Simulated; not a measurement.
Geometry optimisation, DFT PBE-D3(BJ), scalar-relativistic, plane waves, PAW.

The input (input.yaml):

```yaml
crystal:
  lattice:
    - [7.67918, 0.0, 0.0]
    - [0.0, 15.358359, 0.0]
    - [0.0, 0.0, 18.2555]
  atoms:
    - { symbol: H, position: [0.409392, 0.0, 0.054778] }
    - { symbol: H, position: [0.090608, 0.0, 0.054778] }
    - { symbol: H, position: [0.909392, 0.0, 0.054778] }
    - { symbol: H, position: [0.590608, 0.0, 0.054778] }
    - { symbol: H, position: [0.409392, 0.25, 0.054778] }
    - { symbol: H, position: [0.090608, 0.25, 0.054778] }
    - { symbol: H, position: [0.909392, 0.25, 0.054778] }
    - { symbol: H, position: [0.590608, 0.25, 0.054778] }
    - { symbol: H, position: [0.409392, 0.5, 0.054778] }
    - { symbol: H, position: [0.090608, 0.5, 0.054778] }
    - { symbol: H, position: [0.909392, 0.5, 0.054778] }
    - { symbol: H, position: [0.590608, 0.5, 0.054778] }
    - { symbol: H, position: [0.409392, 0.75, 0.054778] }
    - { symbol: H, position: [0.090608, 0.75, 0.054778] }
    - { symbol: H, position: [0.909392, 0.75, 0.054778] }
    - { symbol: H, position: [0.590608, 0.75, 0.054778] }
    - { symbol: Si, position: [0.25, 0.0, 0.1021884] }
    - { symbol: Si, position: [0.75, 0.0, 0.1021884] }
    - { symbol: Si, position: [0.25, 0.25, 0.1021884] }
    - { symbol: Si, position: [0.75, 0.25, 0.1021884] }
    - { symbol: Si, position: [0.25, 0.5, 0.1021884] }
    - { symbol: Si, position: [0.75, 0.5, 0.1021884] }
    - { symbol: Si, position: [0.25, 0.75, 0.1021884] }
    - { symbol: Si, position: [0.75, 0.75, 0.1021884] }
    - { symbol: Si, position: [0.25, 0.125, 0.1765495] }
    - { symbol: Si, position: [0.75, 0.125, 0.1765495] }
    - { symbol: Si, position: [0.25, 0.375, 0.1765495] }
    - { symbol: Si, position: [0.75, 0.375, 0.1765495] }
    - { symbol: Si, position: [0.25, 0.625, 0.1765495] }
    - { symbol: Si, position: [0.75, 0.625, 0.1765495] }
    - { symbol: Si, position: [0.25, 0.875, 0.1765495] }
    - { symbol: Si, position: [0.75, 0.875, 0.1765495] }
    - { symbol: Si, position: [0.0, 0.125, 0.2509107] }
    - { symbol: Si, position: [0.5, 0.125, 0.2509107] }
    - { symbol: Si, position: [0.0, 0.375, 0.2509107] }
    - { symbol: Si, position: [0.5, 0.375, 0.2509107] }
    - { symbol: Si, position: [0.0, 0.625, 0.2509107] }
    - { symbol: Si, position: [0.5, 0.625, 0.2509107] }
    - { symbol: Si, position: [0.0, 0.875, 0.2509107] }
    - { symbol: Si, position: [0.5, 0.875, 0.2509107] }
    - { symbol: Si, position: [0.0, 0.0, 0.3252718] }
    - { symbol: Si, position: [0.5, 0.0, 0.3252718] }
    - { symbol: Si, position: [0.0, 0.25, 0.3252718] }
    - { symbol: Si, position: [0.5, 0.25, 0.3252718] }
    - { symbol: Si, position: [0.0, 0.5, 0.3252718] }
    - { symbol: Si, position: [0.5, 0.5, 0.3252718] }
    - { symbol: Si, position: [0.0, 0.75, 0.3252718] }
    - { symbol: Si, position: [0.5, 0.75, 0.3252718] }
    - { symbol: Si, position: [0.25, 0.0484534, 0.3974419] }
    - { symbol: Si, position: [0.75, 0.0484534, 0.3974419] }
    - { symbol: Si, position: [0.25, 0.2015466, 0.3777218] }
    - { symbol: Si, position: [0.75, 0.2015466, 0.3777218] }
    - { symbol: Si, position: [0.25, 0.5484534, 0.3974419] }
    - { symbol: Si, position: [0.75, 0.5484534, 0.3974419] }
    - { symbol: Si, position: [0.25, 0.7015466, 0.3777218] }
    - { symbol: Si, position: [0.75, 0.7015466, 0.3777218] }
    - { symbol: S, position: [0.2462882, 0.8746338, 0.3804607] }
    - { symbol: H, position: [0.385775, 0.82405, 0.3914163] }
    - { symbol: H, position: [0.3367445, 0.9479638, 0.3914163] }
basis:
  ecutwfc: 420.0
kpoints:
  mp_grid: { grid: [2, 1, 1] }
hamiltonian:
  xc: pbe
  dispersion: d3bj
  pseudopotentials: { kind: paw, paw: { folder: soft_1 } }
scf:
  occupations: { method: gaussian, width: 0.02 }
  lower_state_search: "off"
relax:
  f_tol: 0.03
  max_steps: 60
  adjacent_minimum: "off"
  constraints:
    - { sites: [0, 1, 2, 3, 4, 5, 6, 7, 8, 9, 10, 11, 12, 13, 14, 15, 16, 17, 18, 19, 20, 21, 22, 23] }
```

Command:

```bash
$ dft run input.yaml --threads 4 --pin off --max-ram 10240MiB --backend cpu --events-out ev --progress --plain --runs-dir out
```

Where does it end, and by what steps?

The run converged. Limits of this set-up: coarse k mesh, thin slab, slab without dipole correction. After 54 steps the energy has fallen by 6.476 eV; H58 moved furthest, 3.47 Å. Parted: S57–H58 (1.34 → 3.88 Å). Joined: Si56–H58 (3.38 → 1.50 Å).

| step | energy less start (eV) | largest force component (eV/Å) | accepted |
| --- | --- | --- | --- |
| 0 | 0.0000 | 2.864 | yes |
| 2 | -2.3386 | 0.944 | yes |
| 4 | -3.2994 | 0.661 | yes |
| 6 | -4.0221 | 0.543 | yes |
| 8 | -4.3817 | 0.248 | yes |
| 10 | -4.4769 | 0.130 | yes |
| 12 | -4.5312 | 0.418 | yes |
| 14 | -4.5923 | 0.744 | yes |
| 16 | -4.6490 | 0.233 | yes |
| 18 | -4.7514 | 0.305 | yes |
| 20 | -4.8150 | 0.146 | yes |
| 22 | -4.8433 | 0.068 | yes |
| 24 | -4.8580 | 0.121 | yes |
| 26 | -4.8641 | 0.033 | yes |
| 28 | -4.8764 | 0.313 | yes |
| 30 | -5.0578 | 0.534 | yes |
| 32 | -5.2072 | 0.293 | yes |
| 34 | -5.2466 | 0.301 | yes |
| 36 | -5.2834 | 0.154 | yes |
| 38 | -5.2977 | 0.288 | yes |
| 40 | -5.4198 | 0.699 | yes |
| 42 | -5.8768 | 1.086 | yes |
| 44 | -6.2494 | 0.586 | yes |
| 46 | -6.4077 | 0.246 | yes |
| 48 | -6.4639 | 0.153 | yes |
| 50 | -6.4725 | 0.345 | yes |
| 52 | -6.4540 | 0.298 | no |
| 54 | -6.4764 | 0.026 | yes |

```xyz
59
Lattice="7.6792 0.0000 0.0000 0.0000 15.3584 0.0000 0.0000 0.0000 18.2555" Properties=species:S:1:pos:R:3
H 3.144 0.000 1.000
H 0.696 0.000 1.000
H 6.983 0.000 1.000
H 4.535 0.000 1.000
H 3.144 3.840 1.000
H 0.696 3.840 1.000
H 6.983 3.840 1.000
H 4.535 3.840 1.000
H 3.144 7.679 1.000
H 0.696 7.679 1.000
H 6.983 7.679 1.000
H 4.535 7.679 1.000
H 3.144 11.519 1.000
H 0.696 11.519 1.000
H 6.983 11.519 1.000
H 4.535 11.519 1.000
Si 1.920 0.000 1.865
Si 5.759 0.000 1.865
Si 1.920 3.840 1.865
Si 5.759 3.840 1.865
Si 1.920 7.679 1.865
Si 5.759 7.679 1.865
Si 1.920 11.519 1.865
Si 5.759 11.519 1.865
Si 1.919 1.926 3.138
Si 5.758 1.915 3.139
Si 1.926 5.754 3.260
Si 5.768 5.756 3.289
Si 1.892 9.591 3.163
Si 5.738 9.602 3.144
Si 1.924 13.451 3.277
Si 5.762 13.438 3.267
Si 0.000 1.926 4.441
Si 3.838 1.925 4.443
Si 0.026 5.756 4.684
Si 3.833 5.753 4.676
Si -0.042 9.615 4.480
Si 3.828 9.614 4.455
Si 0.000 13.456 4.675
Si 3.848 13.454 4.676
Si -0.113 0.104 5.950
Si 3.967 0.101 5.954
Si 0.133 3.746 5.955
Si 3.720 3.747 5.954
Si 0.215 7.745 5.981
Si 3.739 7.761 5.939
Si 0.031 11.450 5.934
Si 3.813 11.439 5.920
Si 1.928 0.979 6.697
Si 5.768 0.637 7.420
Si 1.927 3.213 7.430
Si 5.766 2.874 6.691
Si 1.982 8.300 7.495
Si 5.817 8.486 6.659
Si 1.927 10.727 7.139
Si 5.762 10.847 7.090
S 1.934 11.512 9.167
H 5.747 11.147 8.558
H 1.950 12.816 8.799
```

Whether the end is a true minimum wasn't checked by a vibrational analysis.

Run time: 7.7 min on 4 threads of Arm Neoverse V2, with other jobs on the host, peak memory 3.5 GiB.
